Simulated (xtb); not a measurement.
xtb input (GFN-FF):

```bash
xtb mol.xyz --gfnff --opt tight --chrg 0 --uhf 0
```
mol.xyz:
```
5

Si     0.00000000    -0.00000000     0.00000000
Br    -1.00575144     1.96348762    -0.11194218
Br     1.85347450     0.05260901    -1.20050623
Br     0.49797902    -0.45332915     2.10377285
Br    -1.34570208    -1.56276748    -0.79132444
```

Output:

```
           -------------------------------------------------
          |                Calculation Setup                |
           -------------------------------------------------

          ==================== Thresholds ====================
          CN  :   150.00000
          rep :   500.00000
          disp:  2500.00000
          HB1 :   250.00000
          HB2 :   450.00000

          Pauling EN used:
          Z :14  EN :  1.90
          Z :35  EN :  2.96
          electric field strengths (au): 0.000

           -------------------------------------------------
          |           Force Field Initialization            |
           -------------------------------------------------

          distances ...
          ----------------------------------------
          generating topology and atomic info file ...
          pair mat ...
          computing topology distances matrix with Floyd-Warshall algo ...
          making topology EEQ charges ...
          #fragments for EEQ constrain: 1
          ----------------------------------------
          generating topology and atomic info file ...
          pair mat ...
          computing topology distances matrix with Floyd-Warshall algo ...
          making topology EEQ charges ...
          #fragments for EEQ constrain: 1
          rings ...
          # BATM   0
          # H in HB   0

  atom   neighbors  erfCN metchar sp-hybrid imet pi  qest     coordinates
    1  Si      4    3.49   0.01         3    0    0   0.211    0.000000   -0.000000    0.000000
    2  Br      1    1.04   0.00         0    0    0  -0.053   -1.900595    3.710454   -0.211540
    3  Br      1    1.04   0.00         0    0    0  -0.053    3.502559    0.099417   -2.268628
    4  Br      1    1.04   0.00         0    0    0  -0.053    0.941044   -0.856668    3.975555
    5  Br      1    1.04   0.00         0    0    0  -0.053   -2.543008   -2.953203   -1.495386

          #atoms :   5
          #bonds :   4
          #angl  :   6
          #tors  :   0
          #nmol  :   1
          #optfrag :   1
           -------------------------------------------------
          |                   G F N - F F                   |
          |          A general generic force-field          |
          |                  Version 1.0.3                  |
           -------------------------------------------------
          Number of HB bonds (bound hydrogen)     0
          Number of HB bonds (unbound hydrogen)   0
          Number of XB bonds                      0

 E+G (total)                   0 d,  0 h,  0 min,  0.000 sec
[...]
   *** GEOMETRY OPTIMIZATION CONVERGED AFTER 4 ITERATIONS ***

------------------------------------------------------------------------
 total energy gain   :        -0.0004593 Eh       -0.2882 kcal/mol
 total RMSD          :         0.0350026 a0        0.0185 Å
 total power (kW/mol):        -0.3014662 (step)-1859.2299 (real)
------------------------------------------------------------------------

 ANCopt (total)                0 d,  0 h,  0 min,  0.001 sec
 optimizer setup                ...        0 min,  0.000 sec (  8.414%)
 model hessian                  ...        0 min,  0.000 sec (  8.703%)
 ANC generation                 ...        0 min,  0.000 sec (  8.951%)
 coordinate transformation      ...        0 min,  0.000 sec (  2.582%)
 single point calculation       ...        0 min,  0.000 sec ( 20.444%)
 optimization log               ...        0 min,  0.000 sec ( 14.984%)
 hessian update                 ...        0 min,  0.000 sec (  2.184%)
 rational function              ...        0 min,  0.000 sec ( 14.057%)

================
 final structure:
================
5
 xtb: 6.7.1
Si          -0.00000000102902       -0.00000000093448        0.00000000110444
Br          -1.01518044828807        1.98189549303002       -0.11299164948353
Br           1.87085098887144        0.05310222574444       -1.21176108776640
Br           0.50264761537731       -0.45757915350110        2.12349591216290
Br          -1.35831815493166       -1.57741856433888       -0.79874317601742

 Bond Distances (Angstroems)
 ---------------------------
Si1-Br2=2.2296       Si1-Br3=2.2296       Si1-Br4=2.2296       Si1-Br5=2.2296       Br2-Si1=2.2296       Br3-Si1=2.2296
Br4-Si1=2.2296       Br5-Si1=2.2296
 Br Si Rav=2.2296 sigma=0.0000  Rmin=2.2296  Rmax=2.2296     4

 selected bond angles (degree)
 --------------------
Br3-Si1-Br2=109.47             Br4-Si1-Br2=109.47             Br4-Si1-Br3=109.47             Br5-Si1-Br2=109.47
Br5-Si1-Br3=109.47             Br5-Si1-Br4=109.47

 selected dihedral angles (degree)
 ---------------------------------

           -------------------------------------------------
          |                Final Singlepoint                |
           -------------------------------------------------
         :::::::::::::::::::::::::::::::::::::::::::::::::::::
         ::                     SUMMARY                     ::
         :::::::::::::::::::::::::::::::::::::::::::::::::::::
         :: total energy              -0.235930127312 Eh    ::
         :: gradient norm              0.000132247487 Eh/a0 ::
         ::.................................................::
         :: bond energy               -0.260581433869 Eh    ::
         :: angle energy               0.002343879775 Eh    ::
         :: torsion energy             0.000000000000 Eh    ::
         :: repulsion energy           0.035258876972 Eh    ::
         :: electrostat energy        -0.007565639973 Eh    ::
         :: dispersion energy         -0.005385810218 Eh    ::
         :: HB energy                  0.000000000000 Eh    ::
         :: XB energy                  0.000000000000 Eh    ::
         :: bonded atm energy          0.000000000000 Eh    ::
         :: external energy            0.000000000000 Eh    ::
         :: add. restraining           0.000000000000 Eh    ::
         :: total charge               0.000000000000 e     ::
         :::::::::::::::::::::::::::::::::::::::::::::::::::::

           -------------------------------------------------
          |                Property Printout                |
           -------------------------------------------------

molecular dipole:
                 x           y           z       tot (Debye)
 q only:       -0.000      -0.000       0.000       0.000
           -------------------------------------------------
          |                Geometry Summary                 |
           -------------------------------------------------

      molecular mass/u    :      347.6996098
   center of mass at/Å    :        0.0000000       0.0000000      -0.0000000
  moments of inertia/u·Å² :        0.1059259E+04   0.1059259E+04   0.1059259E+04
rotational constants/cm⁻¹ :        0.1591456E-01   0.1591456E-01   0.1591456E-01

 * 4 selected distances

     #   Z          #   Z                                           value/Å
     1  14 Si       2  35 Br                                      2.2296343
     1  14 Si       3  35 Br                                      2.2296343 (max)
     1  14 Si       4  35 Br                                      2.2296343 (min)
     1  14 Si       5  35 Br                                      2.2296343

 * 1 distinct bonds (by element types)

   Z      Z             #   av. dist./Å        max./Å        min./Å
  14 Si  35 Br          4     2.2296343     2.2296343     2.2296343

optimized geometry written to: xtbopt.xyz

           -------------------------------------------------
          | TOTAL ENERGY               -0.235930127312 Eh   |
          | GRADIENT NORM               0.000132247487 Eh/α |
           -------------------------------------------------
########################################################################
[WARNING] Runtime exception occurred
-1- gfnff_setup: Could not read topology file.
########################################################################

------------------------------------------------------------------------
------------------------------------------------------------------------
Note: The following floating-point exceptions are signalling: IEEE_UNDERFLOW_FLAG IEEE_DENORMAL
normal termination of xtb
 total:
 SCF:
 ANC optimizer:
```
